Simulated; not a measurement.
Gas-phase electronic energies from the program, PBE0-D4/def2-TZVP geometries. CCSD(T)/CBS is the MP2 limit (def2-TZVPP, def2-QZVPP) plus CCSD(T) − MP2 in def2-TZVPP, frozen cores. This one scheme is used for every species. Each species was taken in one conformer, which may not be the lowest.

`CB(N)S` + `C[SiH3]` → `CB(S)C[SiH3]` + NH₃  (formal exchange of groups at a B–N bond)

`CB(N)S`:

Cartesian coordinates in Å:
```
C 0.369 -1.162 0.687
B -0.219 0.099 -0.044
N 0.608 1.031 -0.677
S -2.038 0.287 -0.028
H 0.076 -1.178 1.741
H 1.461 -1.201 0.644
H -0.016 -2.086 0.246
H 0.280 1.850 -1.157
H 1.608 0.928 -0.685
H -2.128 1.431 -0.727
```

`C[SiH3]`:

Cartesian coordinates in Å:
```
C 0.455 0.691 -0.538
Si -0.408 -0.619 0.481
H -0.177 1.575 -0.649
H 0.691 0.314 -1.535
H 1.389 1.000 -0.062
H -0.730 -0.102 1.839
H 0.457 -1.820 0.634
H -1.678 -1.039 -0.170
```

`CB(S)C[SiH3]`:

Cartesian coordinates in Å:
```
C 0.186 -0.863 -1.609
B -0.582 0.066 -0.609
S -2.371 -0.006 -0.415
C 0.171 1.100 0.284
Si 0.726 0.293 1.892
H -0.365 -1.749 -1.929
H 1.153 -1.178 -1.207
H 0.409 -0.277 -2.511
H -2.624 -1.020 -1.258
H 1.083 1.456 -0.207
H -0.435 1.966 0.568
H 1.579 1.230 2.671
H -0.450 -0.083 2.719
H 1.519 -0.935 1.611
```

NH₃:

Z-matrix (Å, degrees):
```
N
H 1 1.013
H 1 1.013 2 107.1
H 1 1.013 2 107.1 3 -114.5
```

| species | MP2/def2-QZVPP energy (Eh) |
| --- | --- |
| `CB(N)S` | -518.91420 |
| `C[SiH3]` | -330.67167 |
| `CB(S)C[SiH3]` | -793.07624 |
| NH₃ | -56.47584 |

Question: Work out ΔE.

Answer: ΔE = (-793.07624) + (-56.47584) − (-518.91420) − (-330.67167) = 0.03379 Eh = +0.92 eV. CCSD(T)/CBS gives +0.93 eV.

Largest T1 diagnostic among the species: 0.012.

In def2-TZVPP, CCSD(T) changes the Hartree–Fock value by −0.19 eV (the triples alone add −0.03 eV) and MP2 changes it by −0.20 eV. The D4 term adds −0.10 eV with B3LYP and −0.06 eV with PBE0; it sums over pairs of atoms, weighted by their polarisabilities, and B3LYP, whose exchange is more repulsive, gets the larger term.

B3LYP here is the variant with VWN-RPA as its local correlation; programs differ in this.

Wall times of runs on species here (4 to 14 atoms): PBE0-D4/def2-TZVPP single point (4 runs), 0.46 to 5.5 s each on 2 to 4 threads; CCSD(T)/def2-QZVPP single point, 10 s on 2 threads; PBE0-D4/def2-TZVP vibrational analysis (3 runs), 7.5 s to 1.9 min each on 2 to 4 threads; PBE0-D4/def2-TZVP relaxation (4 runs), 2.4 to 59 s each on 2 to 4 threads; MP2/def2-QZVPP single point (2 runs), 21 to 37 s each on 2 to 4 threads; CCSD(T)/def2-TZVPP single point (4 runs), 1.6 s to 15 min each on 2 to 4 threads. They ran on various AMD EPYC and Arm Neoverse processors (where recorded). Some hosts were shared, so the times are rough. The program was a development build.
